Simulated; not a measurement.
Xe4+, configuration [Kr] 4d10 5s2 5p2. Calculated with a radial shooting solver on a logarithmic mesh with Libxc functionals: scalar-relativistic Kohn-Sham, LDA (Slater exchange, Perdew-Zunger correlation), spin-unpolarised, spherical densities, point nucleus.

Unscreened Slater integrals over Kohn-Sham orbitals (cm^-1).

| integral | value |
|---|---|
| F0(5p,5p) | 102020 |
| F2(5p,5p) | 55653 |
| F0(5p,5s) | 108000 |
| G1(5p,5s) | 72890 |
| F0(5p,4d) | 126040 |
| F2(5p,4d) | 37806 |
| G1(5p,4d) | 11826 |
| G3(5p,4d) | 11271 |
| F0(5p,4p) | 128110 |
| F2(5p,4p) | 33472 |
| G0(5p,4p) | 6812.0 |
| G2(5p,4p) | 8805.0 |
| F0(5s,5s) | 115650 |
| F0(5s,4d) | 140160 |
| G2(5s,4d) | 17582 |
| F0(5s,4p) | 142860 |
| G1(5s,4p) | 10997 |
| F0(4d,4d) | 227380 |
| F2(4d,4d) | 115330 |
| F4(4d,4d) | 76717 |
| F0(4d,4p) | 241280 |
| F2(4d,4p) | 122980 |
| G1(4d,4p) | 156610 |
| G3(4d,4p) | 97258 |
| F0(4p,4p) | 258200 |
| F2(4p,4p) | 135420 |

Derived for the open shells (J is the average intra-shell exchange parameter used in DFT+U). 5p: J = F2/5 = 11130 cm^-1.

The calculation behind this took 0.16 s of wall time on one thread of Arm Neoverse N1. The host was shared with other jobs.
